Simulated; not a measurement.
The same molecule with X = F, Cl, Br. PBE0-D4/def2-TZVP geometries, multiplicity 1. Each molecule was computed in one conformer, which needn't be the lowest.

Scalar relativity is left out up to krypton.

```csv
X,molecule,mean X–Si bond length / Å,size of the dipole moment (PBE/def2-TZVPP) / D,HOMO–LUMO gap (PBE0/def2-TZVPP) / eV,HOMO–LUMO gap (B3LYP/def2-TZVPP) / eV
F,`CO[Si](C)(O)F`,1.601,1.37,9.35,8.74
Br,`CO[Si](C)(O)Br`,2.242,1.44,9.06,8.44
```

(1) Give the row for X = Cl, `CO[Si](C)(O)Cl`. (Estimate.)

Results:

(1) Computed: 
```tsv
X	molecule	mean X–Si bond length / Å	size of the dipole moment (PBE/def2-TZVPP) / D	HOMO–LUMO gap (PBE0/def2-TZVPP) / eV	HOMO–LUMO gap (B3LYP/def2-TZVPP) / eV
Cl	`CO[Si](C)(O)Cl`	2.070	1.33	9.32	8.73
```

From F to Br the mean X–Si bond length rises at each step, by 0.641 Å in all; the HOMO–LUMO gap (PBE0/def2-TZVPP) falls at each step, by 0.29 eV in all; the HOMO–LUMO gap (B3LYP/def2-TZVPP) falls at each step, by 0.30 eV in all. Bonds lengthen as the atom grows down the group. Dipoles are sizes alone, and their direction can turn along the series.

B3LYP here is the variant with VWN-RPA as its local correlation; programs differ in this.

Spin–orbit coupling is left out; it splits and shifts lone-pair levels of the heavy atoms by tenths of an eV.

Positive LUMOs are unbound, so they and the gaps depend on the basis.

Wall times of runs on species here (13 atoms): PBE0-D4/def2-TZVPP single point (3 runs), 1.9 to 5.5 s each; PBE0-D4/def2-TZVP relaxation (3 runs), 18 to 51 s each. They ran on one NVIDIA H100 GPU, with 2 threads of AMD EPYC 7R13. The hosts and some GPUs were shared with other jobs. The program was a development build.
